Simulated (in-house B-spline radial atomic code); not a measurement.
**Binding energies in Bk IV (Bk3+)**

NIST's tabulated ground configuration is [Rn] 5f8; each binding energy is the energy of the ion with one electron taken from that subshell, relaxed, less that of the parent. Method: Dirac-Hartree-Fock, average of configuration, Fermi nucleus of rms radius 5.81532 fm. Calculated with an all-electron radial atomic-structure program (B-spline basis). Energies include first-order Breit, QED and recoil terms.

```csv
subshell,X-ray name,binding energy (eV),-ε (eV),relaxation (eV)
1s,K,131585,132583.7,110.3
2s,L1,25302.3,25495.6,66.3
2p1/2,L2,24406.4,24606.9,72.6
2p3/2,L3,19470.4,19605.4,65.4
3s,M1,6590.1,6655.8,38.3
3p3/2,M3,5021.2,5071.2,36.0
3d3/2,M4,4391.3,4441.3,40.0
3d5/2,M5,4165.6,4211.2,38.7
4s,N1,1791.1,1816.6,18.6
4p1/2,N2,1604.4,1629.6,18.8
4p3/2,N3,1290.6,1310.2,16.7
4d3/2,N4,995.6,1014.3,17.1
4d5/2,N5,939,956.4,16.5
5s,O1,440.9,450.5,7.9
5p1/2,O2,363.7,372.7,7.6
5p3/2,O3,286.1,293.0,6.4
5d3/2,O4,170.4,176.0,5.5
5d5/2,O5,158.7,163.8,5.1
6s,P1,91.42,93.23,1.48
6p1/2,P2,66.06,67.55,1.25
6p3/2,P3,52.39,53.26,0.80
5f,-,36.25,38.82,2.71
```

Relaxation = -ε minus the binding energy without Breit, QED and recoil terms.

Emission lines follow as differences of binding energies, with λ = 12398.42 eV·Å / E:

```tsv
line	holes	energy (eV)	wavelength (Å)
K-L3	1s → 2p3/2	112114.6	0.11059
K-L2	1s → 2p1/2	107178.6	0.11568
K-M3	1s → 3p3/2	126563.8	0.097962
L3-M5	2p3/2 → 3d5/2	15304.8	0.8101
L2-M4	2p1/2 → 3d3/2	20015.1	0.61945
L1-M3	2s → 3p3/2	20281.1	0.61133
L3-M1	2p3/2 → 3s	12880.3	0.96259
L2-N4	2p1/2 → 4d3/2	23410.8	0.5296
```

Problem. What screening constant σ does Moseley's law, E = (3/4)·13.6057 eV·(Z - σ)², need for K-L3?

Solution. σ = -7.82.

Moseley's non-relativistic formula needs a falling, then negative, screening constant for heavy elements, because relativity binds the 1s electron more strongly than the formula allows.

Problem. What does it cost to remove both a 2p3/2 and a 3d5/2 electron?

Solution. 23774 eV, which is 137.5 eV more than the two single binding energies together.

Problem. What does it cost to remove both a 1s and a 5p3/2 electron?

Solution. 131900 eV, which is 28.21 eV more than the two single binding energies together.

Problem. What does it cost to remove both a 3s and a 5d5/2 electron?

Solution. 6772.2 eV, which is 23.47 eV more than the two single binding energies together.

Cost: 39 timed runs behind this needed 2.2 to 3.3 s of wall time each (median 2.8 s), on one thread (processor not recorded).
